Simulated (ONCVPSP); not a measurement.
**Which change was made? (Pa, ONCV)**

```json
{
 "Element": "Pa (Z = 91)",
 "Generator": "ONCVPSP 4.0.1",
 "Type": "optimised norm-conserving Vanderbilt (ONCV)",
 "Functional": "LDA (Perdew-Wang 92)",
 "Relativity": "scalar-relativistic",
 "Frozen core": "[Xe] 4f14",
 "Valence charge": "23",
 "Reference configuration": "5d10 5f2 6s2 6p6 6d1 7s1.5 7p0.5",
 "Partial waves": "6s+7s: rc 2.30 bohr, ncon 5, nbas 9, qcut 4.1 1/bohr, 2 projectors; 6p+7p: rc 2.60 bohr, ncon 4, nbas 8, qcut 6.1 1/bohr, 2 projectors; 5d+6d: rc 1.60 bohr, ncon 3, nbas 7, qcut 9.7 1/bohr, 2 projectors; 5f: rc 1.40 bohr, ncon 3, nbas 6, qcut 6.9 1/bohr, 3 projectors, debl 1.3 Ha",
 "Local potential": "polynomial inside 1.10 bohr (lpopt 5, dvloc0 4 Ha)",
 "Core correction": "Teter function, fcfact 4, rcfact 1.65"
}
```

Cutoffs, loose and tight: the cutoffs (Ha) at which the residual kinetic energy of the hardest occupied pseudo-wave falls to 1 and 0.1 mHa per electron. They do not see the model core or the augmentation charge, which bear on the density cutoff. Test errors are all-electron minus pseudo excitation energies from the reference, over the configurations 5d10 5f2 6s2 6p6 6d1 7s2 7p0; 5d10 5f2 6s2 6p6 6d1 7s1 7p0; 5d10 5f2 6s2 6p6 6d1 7s0 7p0; 5d10 5f2 6s2 6p6 6d0 7s2 7p0; variants that change the core or the reference have their own tests.

The base gives: outcome: generated; bound ghosts: s, p, d, f; GHOST(+) flags above zero: none; largest test error (meV): -9.0.

Problem. After one change the result is: outcome: generated; cutoff, loose: 36 Ha; cutoff, tight: 57 Ha; bound ghosts: s, p, d; GHOST(+) flags above zero: none; largest test error (meV): -9.3. Which change was it?
A. f: rc 1.9
B. f: rc 1.02; local potential polynomial inside 1.02 bohr (lpopt 5, dvloc0 4 Ha)
C. f: rc 1.72

Solution. A. The others give: f: rc 1.02; local potential polynomial inside 1.02 bohr (lpopt 5, dvloc0 4 Ha) → outcome: generated; bound ghosts: s, p, f; GHOST(+) flags above zero: f; largest test error (meV): -8.8 | f: rc 1.72 → outcome: generated; cutoff, loose: 48 Ha; cutoff, tight: 88 Ha; bound ghosts: s, p, d; GHOST(+) flags above zero: f; largest test error (meV): -9.3.

Cost: 4 timed runs behind this took 7.5 to 7.7 s of wall time each, on one thread (processor not recorded).
